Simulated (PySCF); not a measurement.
H3Al, singlet, at a GFN2-xTB geometry (such geometries of metal compounds can be far from the true shape); MP2/3-21G (PySCF).

A correct input:

Input for PySCF:
```python
from pyscf import gto, scf, mp

mol = gto.Mole()
mol.atom = '''
    Al   -0.00000000   -0.00000000   -0.00000000
    H     0.64279377   -0.45514932    1.33855567
    H    -0.27575805    1.50677855   -0.25622634
    H    -0.36703572   -1.05162922   -1.08232933
'''
mol.basis = '3-21g'
mol.verbose = 4
mol.build()

mf = scf.RHF(mol)
mf.kernel()

pt = mp.MP2(mf)
pt.kernel()
print('E(MP2) = %.10f' % pt.e_tot)
mf.analyze()
```

It converges to -242.32802 Eh.

Edit:
```diff
+H    -0.27575805    1.50677855   -0.25622634
```

**Question.** What happens when this is run?

**Answer.** The line of atom 3 was pasted twice. The program stops before any SCF cycle: `RuntimeError: Electron number 17 and spin 0 are not consistent`.

Edit:
```diff
 mf = scf.RHF(mol)
-mf.kernel()
```

**Question.** What happens when this is run?

**Answer.** The SCF wasn't run ahead of the correlated step. The program accepts it and gives the same energy as the correct input, -242.32802 Eh, so here the slip does no harm.

Edit:
```diff
 mol.basis = '3-21g'
+mol.spin = 2
 mol.build()
-mf = scf.RHF(mol)
+mf = scf.UHF(mol)
 mf.kernel()
```

**Question.** Predict the outcome of the edited job.

**Answer.** The spin was typed as 2, another state of the same parity. The run ends without an error, but with the wrong result: -242.13513 Eh against -242.32802 Eh for the correct input (121.0 kcal/mol). Signs: electrons (alpha, beta) 9, 7 in place of 8, 8; <S^2> 2.00 in place of 0.00; MP2 correlation energy -0.0416 Eh in place of -0.0457 Eh.

Edit:
```diff
-    H     0.64279377   -0.45514932    1.33855567
+H     0.19283813   -0.13654480    0.40156670
```

**Question.** What happens when this is run?

**Answer.** Atom 2 was placed far too close to atom 1. The run ends without an error, but with the wrong result: -239.95687 Eh against -242.32802 Eh for the correct input (2.37 Eh). Signs: nuclear repulsion 24.40 Eh in place of 13.88 Eh; MP2 correlation energy -0.0508 Eh in place of -0.0457 Eh.
